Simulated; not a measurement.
`[CH3][Sc]([CH3])[OH]`, relaxed with RKS PBE0-D4/def2-TZVP from a GFN2-xTB geometry. The force threshold is 0.005 eV/Å; the program also tests the step.

The species carries charge 0 and has multiplicity 1.

Start:

```xyz
11

C     0.995    0.504   -2.015
Sc   -0.086    0.021   -0.006
C     0.022   -0.908    2.130
O    -1.784    0.689   -0.187
H     0.468    0.055   -2.877
H     0.980    1.589   -2.227
H     2.047    0.209   -2.145
H    -0.974   -1.278    2.435
H     0.290   -0.176    2.913
H     0.702   -1.756    2.303
H    -2.659    1.051   -0.323
```

```tsv
step	energy (eV)	largest force (eV/Å)	largest move (Å)
1	-24927.7311	0.466	0.000
2	-24927.9871	0.463	0.195
3	-24928.0678	0.373	0.194
4	-24928.1216	0.361	0.197
5	-24928.1452	0.481	0.200
6	-24928.1624	0.083	0.097
7	-24928.1639	0.018	0.029
8	-24928.1641	0.003	0.011
9	-24928.1641	0.002	0.006
```

End:

```xyz
11

C     0.979    0.351   -1.676
Sc   -0.490    0.184   -0.052
C     0.152   -0.820    1.792
O    -2.201    0.891   -0.225
H     0.654   -0.152   -2.597
H     1.182    1.393   -1.959
H     1.940   -0.097   -1.389
H    -0.624   -1.438    2.262
H     0.468   -0.095    2.555
H     1.018   -1.470    1.607
H    -3.077    1.252   -0.318
```

Run time 23 s (4 threads of an Arm Neoverse V2 on a shared host); peak host memory 0.47 GiB.
